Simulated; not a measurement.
Species: Pu XXXVII. Configuration: [Kr] 4d10 4f12 (the NIST ground configuration). All-electron calculation, Dirac Kohn-Sham, LDA (Slater exchange, Perdew-Wang correlation), spin-unpolarised, spherical densities, finite nucleus; open shells are shared between the two j in proportion to 2j + 1; Fermi nuclear charge, rms radius 5.8948 fm. Program: a radial shooting solver on a logarithmic mesh with Libxc functionals.

Unscreened Slater integrals over Kohn-Sham orbitals (hartree). Large and small components are both included.

| integral | value |
|---|---|
| F0(4f7/2,4f7/2) | 2.8254 |
| F2(4f7/2,4f7/2) | 1.4883 |
| F4(4f7/2,4f7/2) | 0.96893 |
| F6(4f7/2,4f7/2) | 0.70811 |
| F0(4f7/2,4f5/2) | 2.8446 |
| F2(4f7/2,4f5/2) | 1.4956 |
| F4(4f7/2,4f5/2) | 0.97302 |
| G2(4f7/2,4f5/2) | 1.4799 |
| G4(4f7/2,4f5/2) | 0.96326 |
| G6(4f7/2,4f5/2) | 0.70392 |
| F0(4f7/2,4d5/2) | 2.7172 |
| F2(4f7/2,4d5/2) | 1.3539 |
| F4(4f7/2,4d5/2) | 0.87853 |
| G1(4f7/2,4d5/2) | 1.4256 |
| G3(4f7/2,4d5/2) | 0.96918 |
| G5(4f7/2,4d5/2) | 0.70761 |
| F0(4f7/2,4d3/2) | 2.7601 |
| F2(4f7/2,4d3/2) | 1.3820 |
| G3(4f7/2,4d3/2) | 0.99783 |
| G5(4f7/2,4d3/2) | 0.72623 |
| F0(4f5/2,4f5/2) | 2.8642 |
| F2(4f5/2,4f5/2) | 1.5036 |
| F4(4f5/2,4f5/2) | 0.97767 |
| F0(4f5/2,4d5/2) | 2.7337 |
| F2(4f5/2,4d5/2) | 1.3544 |
| F4(4f5/2,4d5/2) | 0.87640 |
| G1(4f5/2,4d5/2) | 1.4104 |
| G3(4f5/2,4d5/2) | 0.95941 |
| G5(4f5/2,4d5/2) | 0.70059 |
| F0(4f5/2,4d3/2) | 2.7775 |
| F2(4f5/2,4d3/2) | 1.3837 |
| G1(4f5/2,4d3/2) | 1.4807 |
| G3(4f5/2,4d3/2) | 0.99991 |
| F0(4d5/2,4d5/2) | 2.6618 |
| F2(4d5/2,4d5/2) | 1.3565 |
| F4(4d5/2,4d5/2) | 0.91910 |
| F0(4d5/2,4d3/2) | 2.7000 |
| F2(4d5/2,4d3/2) | 1.3714 |
| G2(4d5/2,4d3/2) | 1.3605 |
| G4(4d5/2,4d3/2) | 0.92211 |
| F0(4d3/2,4d3/2) | 2.7406 |
| F2(4d3/2,4d3/2) | 1.3903 |

The run behind this needed 2.7 s of wall time on one thread (processor not recorded).
